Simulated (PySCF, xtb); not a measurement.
C₄H₆BFO, SMILES O=C1CCCB1F. One conformer was computed; it need not be the lowest.

Harmonic wavenumbers (cm⁻¹) from GFN2-xTB run with xtb at its own minimum, in rising order: 69, 156, 245, 260, 418, 478, 536, 558, 661, 745, 823, 912, 968, 988, 1044, 1085, 1100, 1158, 1185, 1248, 1267, 1313, 1373, 1430, 1440, 1499, 1749, 2951, 2958, 2991, 3003, 3012, 3013.

### Question
What does PBE-D3(BJ)/def2-SVP (PySCF) give at its own minimum? (The exact figures need the calculation; the answer reports its results.)

### Answer
82, 171, 243, 291, 396, 471, 523, 548, 647, 722, 807, 850, 889, 965, 992, 1032, 1076, 1144, 1178, 1218, 1240, 1277, 1330, 1359, 1418, 1432, 1756, 2929, 2945, 2985, 3038, 3044, 3046. Paired by order, the mean absolute difference is 28 cm⁻¹ and the zero-point energies are 61.0 and 60.1 kcal/mol.
